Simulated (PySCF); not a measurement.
ClLi, charge +1, doublet, at a GFN2-xTB geometry (such geometries of metal compounds can be far from the true shape) (a state made from the parent by changing its charge; the spin is typed, not shown lowest); PBE0/def2-SV(P) (PySCF).

Starting point, a job that works:

The PySCF input:
```python
from pyscf import gto, scf, dft

mol = gto.Mole()
mol.atom = '''
    Li   -0.000000   -0.000000   -1.950784
    Cl    0.000000    0.000000    0.344256
'''
mol.basis = 'def2-sv(p)'
mol.charge = 1
mol.spin = 1
mol.verbose = 4
mol.build()

mf = dft.UKS(mol)
mf.xc = 'pbe0'
mf.kernel()
```

It converges to -467.11846 Eh.

Edit:
```diff
 mol.atom = '''
-    Li   -0.000000   -0.000000   -1.950784
-    Cl    0.000000    0.000000    0.344256
+Li   -0.00000000   -0.00000000   -1.95078436
+Cl    0.00000000    0.00000000    0.34425606
+Cl    0.00000000    0.00000000    0.34425606
 '''
```

### Question
What does the program do after this edit?

### Answer
The line of atom 2 was pasted twice. The program stops before any SCF cycle: `RuntimeError: Electron number 36 and spin 1 are not consistent`.

Edit:
```diff
 mol.charge = 1
-mol.spin = 1
+mol.spin = 3
 mol.build()
```

### Question
Predict the outcome of the edited job.

### Answer
The spin was typed as 3, another state of the same parity. The run ends without an error, but with the wrong result: -466.77867 Eh against -467.11846 Eh for the correct input (213.2 kcal/mol). Signs: electrons (alpha, beta) 11, 8 in place of 10, 9; <S^2> 3.75 in place of 0.75.

Edit:
```diff
 mf.xc = 'pbe0'
+mf.max_cycles = 200
+mf.conv_tol = 1e-2
 mf.kernel()
```

### Question
What does the program do after this edit?

### Answer
mf.max_cycles is no attribute (max_cycle is), and conv_tol is loose. The run ends without an error and gives nearly the same energy, 80.9 µEh from the correct input's -467.11846 Eh.

Edit:
```diff
 mf.xc = 'pbe0'
+mf.max_cycle = 3
 mf.kernel()
```

### Question
What happens when this is run?

### Answer
max_cycle is too small for the SCF. The run doesn't converge: `SCF not converged.`.
